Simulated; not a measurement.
Values are calculated unless marked as measured or tabulated.
Neutral moscovium, configuration [Rn] 5f14 6d10 7s2 7p3 (a chosen configuration; the ground configuration is not known).

Level of theory: non-relativistic Kohn-Sham, PBE, spin-polarised, spherical densities, point nucleus; open shells are filled with parallel spins first (spin-orbit coupling, left out, can overturn this in heavy ions); relativity is left out, which matters for an element this heavy (a radial shooting solver on a logarithmic mesh with Libxc functionals).

Energy parts (hartree):
total: -43589.5250
kinetic: 43582.6390
electron-nucleus: -103223.9955
Hartree: 16677.6724
exchange-correlation: -625.8409

Orbitals (lengths in bohr, moments of r in powers of bohr; <r^-3> diverges for s and p1/2; r(max) is where P^2 peaks):
| orbital | occ. | eigenvalue (hartree) | <r> | r(max) | <r^2> | <r^-3> |
|---|---|---|---|---|---|---|
| 1s up | 1 | -5867.720 | 0.01313 | 0.008725 | 0.0002302 | - |
| 1s down | 1 | -5867.719 | 0.01313 | 0.008725 | 0.0002302 | - |
| 2s up | 1 | -1065.456 | 0.05451 | 0.04693 | 0.003478 | - |
| 2s down | 1 | -1065.455 | 0.05451 | 0.04693 | 0.003478 | - |
| 2p up | 3 | -1038.281 | 0.04585 | 0.03622 | 0.002539 | 56420 |
| 2p down | 3 | -1038.280 | 0.04585 | 0.03622 | 0.002539 | 56420 |
| 3s up | 1 | -290.0535 | 0.1335 | 0.1251 | 0.02027 | - |
| 3s down | 1 | -290.0531 | 0.1335 | 0.1251 | 0.02027 | - |
| 3p up | 3 | -276.0955 | 0.1259 | 0.1167 | 0.01830 | 13380 |
| 3p down | 3 | -276.0951 | 0.1259 | 0.1167 | 0.01830 | 13380 |
| 3d up | 5 | -249.9916 | 0.1082 | 0.09016 | 0.01357 | 2492 |
| 3d down | 5 | -249.9912 | 0.1082 | 0.09016 | 0.01357 | 2492 |
| 4s up | 1 | -83.42961 | 0.2743 | 0.2654 | 0.08449 | - |
| 4s down | 1 | -83.42901 | 0.2743 | 0.2654 | 0.08449 | - |
| 4p up | 3 | -76.49170 | 0.2709 | 0.2606 | 0.08301 | 3839 |
| 4p down | 3 | -76.49105 | 0.2709 | 0.2606 | 0.08301 | 3839 |
| 4d up | 5 | -63.43270 | 0.2616 | 0.2465 | 0.07835 | 675.5 |
| 4d down | 5 | -63.43208 | 0.2616 | 0.2465 | 0.07835 | 675.5 |
| 4f up | 7 | -44.99917 | 0.2398 | 0.2011 | 0.06594 | 193.8 |
| 4f down | 7 | -44.99860 | 0.2398 | 0.2011 | 0.06594 | 193.8 |
| 5s up | 1 | -21.26195 | 0.5316 | 0.5157 | 0.3151 | - |
| 5s down | 1 | -21.26083 | 0.5316 | 0.5157 | 0.3151 | - |
| 5p up | 3 | -18.17306 | 0.5426 | 0.5224 | 0.3295 | 1107 |
| 5p down | 3 | -18.17187 | 0.5426 | 0.5224 | 0.3295 | 1107 |
| 5d up | 5 | -12.52944 | 0.5680 | 0.5359 | 0.3643 | 176.4 |
| 5d down | 5 | -12.52809 | 0.5680 | 0.5359 | 0.3642 | 176.4 |
| 5f up | 7 | -5.20834 | 0.6307 | 0.5613 | 0.4581 | 39.90 |
| 5f down | 7 | -5.20656 | 0.6306 | 0.5613 | 0.4580 | 39.91 |
| 6s up | 1 | -3.85436 | 1.087 | 1.021 | 1.312 | - |
| 6s down | 1 | -3.85098 | 1.086 | 1.021 | 1.311 | - |
| 6p up | 3 | -2.77721 | 1.165 | 1.076 | 1.514 | 234.6 |
| 6p down | 3 | -2.77353 | 1.164 | 1.076 | 1.511 | 234.8 |
| 6d up | 5 | -1.03592 | 1.425 | 1.236 | 2.308 | 26.75 |
| 6d down | 5 | -1.02716 | 1.415 | 1.236 | 2.269 | 27.06 |
| 7s up | 1 | -0.39289 | 2.737 | 2.394 | 8.401 | - |
| 7s down | 1 | -0.33742 | 2.714 | 2.351 | 8.301 | - |
| 7p up | 3 | -0.18706 | 3.343 | 2.824 | 12.69 | 20.69 |
| 7p down | 0 | -0.12838 | 3.413 | 2.795 | 13.38 | 20.67 |

The highest occupied level is 7p up at -5.090 eV. Spin moment in Bohr magnetons: 3. Summed over all electrons, <r^2> = 104.7 bohr^2, which gives a Langevin (diamagnetic) susceptibility term of -82.9 x 10^-6 cm^3/mol. The density falls to 0.001 e/bohr^3 at r = 5.08 bohr. Virial ratio -V/T = 2.00016. The spin density at the nucleus is -1.958 e/bohr^3 (1s -0.079, 2s 0.012, 3s 0.022, 4s 0.004, 5s 0.008, 6s 0.044, 7s -1.970). The electron density at the nucleus is 1.106e+06 e/bohr^3.

Run time: the run behind this took 0.41 s (wall time) on one thread (processor not recorded).
